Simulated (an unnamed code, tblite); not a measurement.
Cost and result up the ladder for OsCO tetrapyrazinoporphyrazine (C25H8N16OOs) (51 atoms). The state is a singlet with charge 0. Geometry: r2SCAN-D4/def2-SVP.

```xyz
51

C     2.579   -2.579    5.342
C     2.181   -3.803    4.757
N     1.559   -3.880    3.578
C     1.357   -2.696    3.003
C     1.755   -1.472    3.589
N     2.368   -1.392    4.769
C     1.368   -0.406    2.666
N     1.561    0.883    2.872
C     1.185    1.860    2.069
N     0.549    1.748    0.846
C     0.293    2.995    0.306
N    -0.314    3.268   -0.833
C    -0.825    2.384   -1.669
N    -0.807    1.006   -1.553
C    -1.466    0.412   -2.613
N    -1.660   -0.877   -2.818
C    -1.282   -1.854   -2.017
N    -0.585   -1.746   -0.828
C    -0.390   -2.988   -0.255
N     0.215   -3.261    0.886
C     0.728   -2.377    1.722
N     0.772   -1.004    1.572
C    -0.991   -3.980   -1.146
N    -1.047   -5.305   -1.027
C    -1.669   -5.906   -2.043
C    -2.223   -5.203   -3.137
N    -2.174   -3.874   -3.251
C    -1.545   -3.276   -2.241
C    -1.932    1.483   -3.492
N    -2.603    1.407   -4.640
C    -2.857    2.597   -5.189
C    -2.460    3.821   -4.603
N    -1.795    3.895   -3.447
C    -1.535    2.707   -2.905
C     0.817    3.991    1.240
N     0.815    5.319    1.152
C     1.396    5.923    2.191
C     1.950    5.219    3.284
N     1.943    3.888    3.375
C     1.371    3.286    2.334
H     3.087   -2.581    6.314
H     2.382   -4.747    5.277
H    -1.741   -7.000   -2.006
H    -2.722   -5.755   -3.943
H    -3.402    2.602   -6.141
H    -2.698    4.767   -5.103
H     1.433    7.019    2.174
H     2.414    5.773    4.110
Os    0.152   -0.010   -0.083
C     1.736   -0.109   -0.947
O     2.755   -0.172   -1.501
```

The unnamed code on 2 threads of AMD EPYC 7R13 on a shared host and a share (18 GiB) of an NVIDIA H100 80GB HBM3; xTB runs through tblite. Times are rough, summed over both states, and most runs start from the orbitals of an earlier one. PBE0-D4/def2-SVP serves as the yardstick here, not as an exact answer. The other state is a doublet.

In the def2 sets Os takes a core potential; there is no spin–orbit coupling. The xTB rows come from tblite. B3LYP takes the VWN-RPA correlation. Single mean-field runs in def2-SVP are fitted with def2-universal-jkfit. HOMO above LUMO, or a gap near zero within one spin, warns that the state may not be the lowest or that an electron is smeared out.

Run but left out: LDA (SPW92)/def2-SVP (charge +1 doublet: an occupied level 0.03 eV above an empty one); PBE-QIDH/def2-SVP (charge +1 doublet: ⟨S²⟩ 1.11, where a pure state has 0.75).

Raw xTB energies of ions are shifted by several eV.

```csv
level,functions,vertical IE (eV),difference from PBE0-D4/def2-SVP (eV),remarks
PBE0-D4/def2-SVP,660,7.44,0.00,–
B3LYP-D4/def2-SVP,660,7.40,-0.04,–
r2SCAN-D4/def2-SVP,660,7.47,0.04,–
GFN2-xTB,185,11.63,4.20,–
GFN1-xTB,193,12.77,5.33,–
PBE-D4/def2-SVP (with forces),660,7.27,-0.16,gap within one spin near zero (+1 doublet)
```

Task: Estimate how long each takes.

Result: PBE0-D4/def2-SVP 14 s; B3LYP-D4/def2-SVP 17 s; PBE-D4/def2-SVP (with forces) 18 s; r2SCAN-D4/def2-SVP 20 s. On shared hardware such times vary by a factor of up to 3.
